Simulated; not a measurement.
Values are calculated unless marked as measured or tabulated.
All-electron atom: U4+ in [Xe] 4f14 5d10 5f2 6s1 6p6 7s1 (not the ground configuration).

Code: a radial shooting solver on a logarithmic mesh with Libxc functionals. Model: scalar-relativistic Kohn-Sham, Wu-Cohen GGA, spin-polarised, spherical densities, point nucleus; open shells are filled with parallel spins first (spin-orbit coupling, left out, can overturn this in heavy ions).

Energy parts (eV):
total: -761180.98
kinetic: 896424.71
electron-nucleus: -1924155.39
Hartree: 279302.29
exchange-correlation: -12752.59

Orbitals (lengths in bohr, moments of r in powers of bohr; r(max) is where P^2 peaks):
| orbital | occ. | eigenvalue (eV) | r(max) | <1/r> |
|---|---|---|---|---|
| 1s up | 1 | -116147.6 | 0.008113 | 123.1 |
| 1s down | 1 | -116147.5 | 0.008113 | 123.1 |
| 2s up | 1 | -21753.33 | 0.04826 | 28.98 |
| 2s down | 1 | -21753.27 | 0.04826 | 28.98 |
| 2p up | 3 | -18068.97 | 0.04127 | 24.15 |
| 2p down | 3 | -18068.91 | 0.04127 | 24.15 |
| 3s up | 1 | -5526.542 | 0.1366 | 10.68 |
| 3s down | 1 | -5526.280 | 0.1366 | 10.68 |
| 3p up | 3 | -4504.375 | 0.1395 | 9.319 |
| 3p down | 3 | -4504.105 | 0.1395 | 9.319 |
| 3d up | 5 | -3620.342 | 0.1140 | 8.647 |
| 3d down | 5 | -3620.121 | 0.1140 | 8.647 |
| 4s up | 1 | -1442.226 | 0.3043 | 4.657 |
| 4s down | 1 | -1441.997 | 0.3043 | 4.657 |
| 4p up | 3 | -1108.477 | 0.3254 | 4.093 |
| 4p down | 3 | -1108.261 | 0.3254 | 4.093 |
| 4d up | 5 | -773.5411 | 0.3285 | 3.697 |
| 4d down | 5 | -773.3040 | 0.3285 | 3.697 |
| 4f up | 7 | -418.5663 | 0.2854 | 3.353 |
| 4f down | 7 | -418.2546 | 0.2854 | 3.353 |
| 5s up | 1 | -355.9297 | 0.6327 | 2.099 |
| 5s down | 1 | -355.0152 | 0.6324 | 2.102 |
| 5p up | 3 | -252.7318 | 0.7034 | 1.810 |
| 5p down | 3 | -251.5353 | 0.7027 | 1.814 |
| 5d up | 5 | -144.2014 | 0.7955 | 1.504 |
| 5d down | 5 | -142.6083 | 0.7937 | 1.510 |
| 5f up | 2 | -46.0184 | 1.032 | 1.011 |
| 5f down | 0 | -43.9886 | 1.025 | 1.012 |
| 6s up | 1 | -90.2351 | 1.329 | 0.9278 |
| 6s down | 0 | -88.0414 | 1.330 | 0.9247 |
| 6p up | 3 | -63.2403 | 1.558 | 0.7653 |
| 6p down | 3 | -61.3046 | 1.564 | 0.7606 |
| 6d up | 0 | -36.3718 | 2.024 | 0.5652 |
| 6d down | 0 | -34.7308 | 2.027 | 0.5624 |
| 6f up | 0 | -17.2820 | 3.455 | 0.3381 |
| 7s up | 1 | -33.1252 | 2.810 | 0.4370 |
| 7s down | 0 | -31.4908 | 2.828 | 0.4352 |
| 7p up | 0 | -25.4569 | 3.352 | 0.3664 |

The highest occupied level is 7s up at -33.125 eV. The configuration is held as typed, so some empty levels lie below it. Spin moment in Bohr magnetons: 4. Summed over all electrons, <r^2> = 53.54 bohr^2, which gives a Langevin (diamagnetic) susceptibility term of -42.4 x 10^-6 cm^3/mol.

Run time: the calculation behind this took 0.51 s (wall time) on one thread (processor not recorded).
